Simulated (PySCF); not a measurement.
Telling isomers of C7H14O3 apart by NMR

Method: PBE0/pcSseg-1 with gauge-including orbitals, geometry: GFN2-xTB, in PySCF 2.14.0 with density-fitted response routines (no relativistic terms, no solvent model, fast rotation and ring inversion assumed for equivalent nuclei, single conformer).

δ = σ(ref) − σ, references computed at the same level: ¹H, ¹³C vs TMS. Where no couplings were computed, multiplicities follow the n + 1 count of equivalent neighbours, and m marks all less simple cases (inequivalent or close neighbours, rings, F or P nearby). Shifts are as computed. Against solution values, carbons near 30 ppm lie about +3 ppm off and those near 130 ppm about +5 ppm. Of 1211 compounds with measured shifts, 218 miss one by over three times the rms of a fit or turn the order of signals round; such compounds aren't used in these exercises. OH and NH positions are gas-phase values without hydrogen bonding to other molecules.

(1) Tabulate the signals of `C[C@@H](O)C(=O)OC(C)(C)C`, `CO[C@H](C)C(=O)OC(C)C` and their relative energies.

(2) What is the quickest way to tell C[C@@H](O)C(=O)OC(C)(C)C from CO[C@H](C)C(=O)OC(C)C?

## Answers

(1) 
```tsv
SMILES	carbon types	δC	δH	E rel. (kcal/mol)
C[C@@H](O)C(=O)OC(C)(C)C	2×C 1×CH 4×CH3	185.7, 82.5, 71.2, 28.9, 25.5	4.25 (q, 1H), 2.86 (br s, 1H), 1.59 (s, 9H), 1.32 (d, 3H)	0.0
CO[C@H](C)C(=O)OC(C)C	1×C 2×CH 4×CH3	179.2, 80.0, 69.9, 59.0, 23.7, 23.3, 22.7	5.13 (m, 1H), 3.75 (q, 1H), 3.64 (s, 3H), 1.46 (d, 3H), 1.28 (d, 3H), 1.26 (d, 3H)	12.1
```

Energies are electronic energies at PBE0/pcSseg-1 on these geometries, without zero-point or thermal terms, each for the one conformer computed, which needn't be the lowest.

(2) Count the carbon signals: 5 against 7. The first has a fully substituted sp3 carbon bonded to O (C) at 82.5 ppm, the second a methyl carbon bonded to O (CH3) at 59.0 ppm. Their most deshielded carbons lie at 185.7 and 179.2 ppm. In the proton spectra the most deshielded non-exchanging signals are 4.25 (q, 1H) and 5.13 (m, 1H).

Cost: of two timed runs behind this (PBE0/pcSseg-1 NMR shielding; inputs of 24 atoms), the shorter took 50 s of wall time and the longer 2.7 min, on one thread of Arm Neoverse V2 (where recorded). Some hosts were shared with other jobs.
